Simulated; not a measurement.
The numbers below are computed, except where a source is named.
Rg XXVI, 86 electrons, occupied as [Hg] 5f(5/2: 6, 7/2: 0) (not the ground configuration).

Code: a radial shooting solver on a logarithmic mesh with Libxc functionals. Model: Dirac Kohn-Sham, relativistic LDA (MacDonald-Vosko exchange, VWN5 correlation), spin-unpolarised, spherical densities, finite nucleus; Fermi nuclear charge, rms radius 6.05 fm (estimated from 0.836 A^(1/3) + 0.57 fm).

Energy parts (hartree):
total: -45793.0249
kinetic: 64346.8525
electron-nucleus: -123995.8151
Hartree: 14351.4361
exchange-correlation: -495.4985

Orbitals (lengths in bohr, moments of r in powers of bohr; r(90%) holds 90 % of the orbital's charge):
| orbital | occ. | eigenvalue (hartree) | r(90%) | <r^2> | small-component weight |
|---|---|---|---|---|---|
| 1s1/2 | 2 | -6822.928 | 0.0192 | 0.0001474 | 1.99e-01 |
| 2s1/2 | 2 | -1398.896 | 0.0666 | 0.002095 | 4.91e-02 |
| 2p1/2 | 2 | -1363.203 | 0.0562 | 0.001356 | 4.97e-02 |
| 2p3/2 | 4 | -992.2515 | 0.0738 | 0.002502 | 3.79e-02 |
| 3s1/2 | 2 | -391.0641 | 0.162 | 0.01380 | 1.73e-02 |
| 3p1/2 | 2 | -373.6728 | 0.154 | 0.01205 | 1.74e-02 |
| 3p3/2 | 4 | -283.9958 | 0.187 | 0.01799 | 1.38e-02 |
| 3d3/2 | 4 | -256.8245 | 0.165 | 0.01316 | 1.37e-02 |
| 3d5/2 | 6 | -241.1777 | 0.173 | 0.01467 | 1.30e-02 |
| 4s1/2 | 2 | -127.2136 | 0.335 | 0.06186 | 6.75e-03 |
| 4p1/2 | 2 | -118.7248 | 0.333 | 0.05997 | 6.68e-03 |
| 4p3/2 | 4 | -93.11266 | 0.391 | 0.08381 | 5.31e-03 |
| 4d3/2 | 4 | -79.89966 | 0.387 | 0.07938 | 5.09e-03 |
| 4d5/2 | 6 | -75.67294 | 0.403 | 0.08614 | 4.81e-03 |
| 4f5/2 | 6 | -58.27340 | 0.384 | 0.07347 | 4.47e-03 |
| 4f7/2 | 8 | -57.02129 | 0.391 | 0.07641 | 4.35e-03 |
| 5s1/2 | 2 | -48.75463 | 0.642 | 0.2335 | 2.63e-03 |
| 5p1/2 | 2 | -44.92909 | 0.655 | 0.2409 | 2.53e-03 |
| 5p3/2 | 4 | -37.24629 | 0.759 | 0.3253 | 2.02e-03 |
| 5d3/2 | 4 | -31.55743 | 0.800 | 0.3543 | 1.82e-03 |
| 5d5/2 | 6 | -30.37710 | 0.827 | 0.3800 | 1.72e-03 |
| 6s1/2 | 2 | -23.93574 | 1.15 | 0.7648 | 1.08e-03 |
| 5f5/2 | 6 | -23.42553 | 0.909 | 0.4426 | 1.41e-03 |
| 5f7/2 | 0 | -23.12961 | 0.922 | 0.4556 | 1.38e-03 |

The highest occupied level is 5f5/2 at -637.44 eV. The density falls to 0.001 e/bohr^3 at r = 1.68 bohr. Summed over all electrons, <r^2> = 12.88 bohr^2, which gives a Langevin (diamagnetic) susceptibility term of -10.2 x 10^-6 cm^3/mol.

Cost: the run behind this took 0.16 s on one thread (processor not recorded).
